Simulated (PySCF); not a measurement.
Input of a run (PBE0-D3(BJ)/def2-SVP geometry optimisation, gas phase (PySCF 2.14.0)), started from GFN2-xTB:
```
{"job": {"xc": "PBE0", "basis": "def2-SVP", "d3": "d3bj", "grid": 1, "maxiter": 40, "shake": 0.03, "kind": "geom"}, "charge": 0, "multiplicity": 1}
Cu     0.082400     1.328890    -1.595000
S     -0.070000     1.401590     0.574960
C      1.245280     0.219030     0.962920
C      0.739310    -1.065950     1.414110
C     -0.686560    -1.194460     0.631850
C     -1.375750     0.176280     0.864410
H      1.939670     0.669520     1.774700
H      1.955430     0.111920     0.078410
H      1.285920    -1.904580     1.274520
H      0.430060    -1.053750     2.527630
H     -0.511830    -1.333050    -0.375640
H     -1.278960    -1.991260     1.050260
H     -2.269050     0.377500     0.154930
H     -1.756180     0.293980     1.920710
N      0.065830     1.088050    -3.379220
H      0.893320     1.467950    -3.871990
H     -0.717430     1.407750    -3.947310
```

Output (energies in Eh, forces in Eh/bohr):
```
step   0  E = -2250.75442372  max force = 0.124887
step   1  E = -2250.78313943  max force = 0.024131
step   2  E = -2250.78544716  max force = 0.004234
step   3  E = -2250.78582448  max force = 0.003051
step   4  E = -2250.78592843  max force = 0.001738
step   5  E = -2250.78597708  max force = 0.001099
step   6  E = -2250.78599338  max force = 0.000554
step   7  E = -2250.78600130  max force = 0.000401
optimisation converged
```

Task: Summarise the run.

Result: The energy falls by 19.8 kcal/mol over 8 energy and gradient evaluations, the largest force component goes from 0.1249 to 4.0e-04 Eh/bohr, and the atoms move by 0.056 Å rms after alignment. The bond that changes most is C4–C5 (both ends carbon bonded to 2 C and 2 H), which shortens by 0.107 Å. Bonds longer at the end by more than 0.005 Å: 8 of 17; shorter: 8. Among the angles that change most is Cu1–N15–H17, from 121.2° to 110.6°. Among the dihedrals that turn most is H7–C3–C4–H10, from 42° to 30°. The energy never rose by more than 1e-6 Eh on the way. The first step brought 91 % of the lowering.

Task: What are the final bond lengths?

Result: Cu1–S2 2.220 Å, Cu1–N15 1.830 Å, S2–C3 1.851 Å, S2–C6 1.838 Å, C3–C4 1.526 Å, C3–H7 1.099 Å, C3–H8 1.098 Å, C4–C5 1.524 Å, C4–H9 1.100 Å, C4–H10 1.102 Å, C5–C6 1.518 Å, C5–H11 1.103 Å, C5–H12 1.101 Å, C6–H13 1.098 Å, C6–H14 1.101 Å, N15–H16 1.023 Å, N15–H17 1.024 Å. Numbering counts from 1 in the input's order; the species is Cu(THT)(NH2) (`[NH2][Cu]<-[S]1CCCC1`).

The run used 169 basis functions and 59 SCF cycles in all. Time: 2.7 min; peak memory 0.72 GiB. Hardware: one thread, Arm Neoverse V1 (aarch64), shared host.

PBE0-D3(BJ)/def2-SVP frequencies: not computed here.
